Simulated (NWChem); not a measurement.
GaH$_{2}$OF$_{3}$; SMILES of its parts O.[F][Ga]([F])[F]

```xyz
7

Ga    -0.1425    -0.1702     0.0000
F     -0.7946     0.4613     1.4994
F      0.5482    -1.7665     0.0000
F     -0.7946     0.4613    -1.4994
O      1.4012     1.1739     0.0000
H      1.2882     1.7399    -0.7792
H      1.2882     1.7399     0.7792
```
Atoms are numbered in this order, from 1.

Computed with NWChem. Pople sets run with spherical d functions. All runs use the structure optimised with PBE0/def2-SVP. Vertical excitations in the gas phase; the lowest state need not have the same character in each row.

### Question
Order these by “lowest excitation, singlet (eV)”, lowest first: B3LYP/6-31G*, full TDDFT; PBE/6-31G*, full TDDFT; BHandHLYP/6-31G*, full TDDFT.

### Answer
PBE/6-31G*, full TDDFT (6.36), B3LYP/6-31G*, full TDDFT (7.37), BHandHLYP/6-31G*, full TDDFT (8.78)
